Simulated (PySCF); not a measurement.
All values below come from B3LYP-D3(BJ)/def2-TZVP // B3LYP-D3(BJ)/def2-SVP in PySCF 2.14.0. Gas-phase values, no solvent. One relaxed conformer stands for a flexible species; it need not be the lowest. B3LYP has the VWN-RPA correlation part, as in Gaussian. Delta-SCF ions had no search for a lower state. Excitations are Tamm–Dancoff values on a coarser integration grid. The basis has no diffuse functions, so Rydberg states are missing or too high.

Reference species (SMILES): `C=C/C=C/c1ccc([SiH3])cc1` (C–C–C–C torsion 180°, C–C–C–C torsion -2°) (neutral, multiplicity 1).

```yaml
vertical ionisation energy (Delta-SCF): 7.64 eV
S1–T1 gap (TDA): 1.87 eV
HOMO–LUMO gap: 4.10 eV
```

Changed species: `C=C/C=C/c1ccccc1[SiH3]` (C–C–C–C torsion 180°, C–C–C–C torsion -11°).

### Question
What does the change do to the vertical ionisation energy (Delta-SCF), S1–T1 gap (TDA) and HOMO–LUMO gap?

### Answer
the vertical ionisation energy (Delta-SCF) increases by 0.03 eV, to 7.67 eV; the S1–T1 gap (TDA) increases by 0.03 eV, to 1.90 eV; the HOMO–LUMO gap increases by 0.04 eV, to 4.14 eV.
